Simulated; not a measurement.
Ideal-gas functions of CH$_{3}$Cl$_{3}$SSn, SMILES `C[S][Sn]([Cl])([Cl])[Cl]` at 298.15 K and 1 bar, from a frequency run at PBE0-D4/def2-TZVP.

Molar mass 272.17 g/mol, point group Cs (symmetry number 1), electronic degeneracy 1, moments of inertia 497.619, 640.039, 657.367 u Å². Harmonic wavenumbers (cm⁻¹, unscaled): 28, 72, 97, 108, 116, 124, 150, 192, 355, 384, 393, 399, 713, 978, 983, 1351, 1465, 1475, 3069, 3164, 3170.

Use S(trans) = R[1.5 ln M + 2.5 ln T − 1.1517]; rotational temperatures θ = 24.2544 K / I; S(rot) = R[ln(√π/σ · √(T³/θAθBθC)) + 1.5]; for each mode x = 1.438777 ν̃/T, S = R[x/(eˣ − 1) − ln(1 − e⁻ˣ)] and H = RT x/(eˣ − 1); 1 cm⁻¹ = 0.0119627 kJ/mol; R = 8.31446 J/(mol·K).

Problem. By hand: the entropy, in J/(mol·K).

Solution. Translation 178.8. Rotation: θ = 0.0487, 0.0379, 0.0369 K, giving 128.2. Vibration, mode by mode: 24.96, 17.15, 14.70, 13.83, 13.25, 12.71, 11.18, 9.24, 4.79, 4.28, 4.14, 4.04, 1.22, 0.43, 0.42, 0.09, 0.06, 0.05, 0.00, 0.00, 0.00, in all 136.5. Electronic 0.0. Sum 443.5 J/(mol·K).

Problem. By hand: H − E and G − E in kJ/mol, counted from the electronic energy.

Solution. Zero-point energy ½ × 18786 × 0.0119627 = 112.4; thermal vibration 19.1; translation, rotation and pV give 4 RT = 9.9. H − E = 141.4 kJ/mol, and G − E = 141.4 − 298.15 × 443.5/1000 = 9.2 kJ/mol.

Vibration gives 31 % of the entropy, 96.6 J/(mol·K) of it from the modes under 150 cm⁻¹: soft modes count most, and the harmonic formula is weakest for them. The sum counts one conformer and one mirror image; others add a mixing term.

Wall times of runs on this molecule (9 atoms): PBE0-D4/def2-TZVP relaxation, 69 s; PBE0-D4/def2-TZVP vibrational analysis, 5.5 min. They ran on 4 threads of Arm Neoverse V2. The hosts were shared, so the times are rough. The program was a development build.
